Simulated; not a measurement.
Consider the redistribution: `O[Si](F)(Cl)Cl` + `O[SiH2]NC1=CB1` → `O[SiH2]N[Si](O)(Cl)Cl` + `FC1=CB1`.

Isolated molecules relaxed with PBE0-D4/def2-TZVP; ΔE leaves out vibrations. CBS: MP2 limit from def2 TZ/QZ plus the TZ coupled-cluster correction, frozen cores. One conformer a species, not always the lowest.

`O[Si](F)(Cl)Cl`:

Z-matrix (Å, degrees):
```
Si
F 1 1.579
Cl 1 2.026 2 106.6
O 1 1.612 2 111.1 3 121.9
Cl 1 2.011 2 108.3 3 -119.9
H 4 0.959 1 118.9 2 -75.5
```

`O[SiH2]NC1=CB1`:

Z-matrix (Å, degrees):
```
Si
N 1 1.738
O 1 1.640 2 114.3
H 1 1.477 2 106.7 3 -116.0
H 1 1.482 2 106.2 3 122.2
C 2 1.351 1 124.4 3 -83.8
H 2 1.009 1 120.5 3 90.6
H 3 0.958 1 118.5 2 69.7
C 6 1.360 2 140.8 1 -3.4
B 6 1.477 2 157.6 1 177.6
H 9 1.081 6 140.3 2 0.1
H 10 1.183 6 152.3 2 -0.7
```

`O[SiH2]N[Si](O)(Cl)Cl`:

```xyz
12

O    -0.996   -1.469    0.793
Si   -0.470   -0.026    1.422
N     0.742    0.539    0.347
Si    0.717    0.519   -1.361
O    -0.442   -0.493   -1.861
Cl    2.577   -0.010   -2.017
Cl    0.317    2.338   -2.183
H    -1.887   -1.740    1.022
H     0.160   -0.185    2.755
H    -1.654    0.865    1.525
H     1.606    0.838    0.775
H    -0.671   -1.177   -1.216
```

`FC1=CB1`:

```xyz
6

F    -1.728    1.008   -0.441
C    -0.661    0.291   -0.185
C     0.576    0.465    0.282
B     0.157   -0.912   -0.098
H     1.264    1.212    0.652
H     0.393   -2.064   -0.210
```

```json
{"species": "`O[Si](F)(Cl)Cl`", "CCSD(T)/CBS(def2) energy (Eh)": "-1384.43664"}
{"species": "`O[SiH2]NC1=CB1`", "CCSD(T)/CBS(def2) energy (Eh)": "-523.48880"}
{"species": "`O[SiH2]N[Si](O)(Cl)Cl`", "CCSD(T)/CBS(def2) energy (Eh)": "-1706.06034"}
{"species": "`FC1=CB1`", "CCSD(T)/CBS(def2) energy (Eh)": "-201.81378"}
```

(1) Work out ΔE.

Largest T1 diagnostic among the species: 0.012.

Results:

(1) ΔE = (-1706.06034) + (-201.81378) − (-1384.43664) − (-523.48880) = 0.05132 Eh = +1.40 eV.

The D4 term adds −0.07 eV with B3LYP and −0.04 eV with PBE0; it sums over pairs of atoms, weighted by their polarisabilities, and B3LYP, whose exchange is more repulsive, gets the larger term.

B3LYP here is the variant with VWN-RPA as its local correlation; programs differ in this.

Wall times of runs on species here (6 to 12 atoms): PBE0-D4/def2-TZVP relaxation (4 runs), 4.6 to 76 s each on 2 to 4 threads, plus one NVIDIA H100 GPU for one of the runs; PBE0-D4/def2-TZVP vibrational analysis (2 runs), 20 s to 1.9 min each on 2 threads. They ran on various AMD EPYC and Arm Neoverse processors (where recorded). Some hosts and some GPUs were shared with other jobs. The program was a development build.
